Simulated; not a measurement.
Bonds to the group Y in adamantane-like cage (HSi)3(YSi)O6. Isolated molecules, 0 K electronic values unless said otherwise. Each species was relaxed from one start; no search for lower structures was made at this level. Strings in code marks are SMILES.

Calculation: CAM-B3LYP-D3(BJ)/def2-SVP // B3LYP-D3(BJ)/def2-SVP.

A: Y = n-butyl
B: Y = isopropyl (adamantane-like cage (HSi)3(isopropylSi)O6)
C: Y = vinyl (adamantane-like cage (HSi)3(vinylSi)O6)
D: Y = benzyl (adamantane-like cage (HSi)3(benzylSi)O6)
E: Y = 2,2,2-trifluoroethyl (adamantane-like cage (HSi)3(2,2,2-trifluoroethylSi)O6)
F: Y = phenyl (adamantane-like cage (HSi)3(phenylSi)O6)

Problem. A design calls for the highest HOMO in this set. Which member fits?

Solution. D (-8.13 eV); next is F (-8.77 eV).
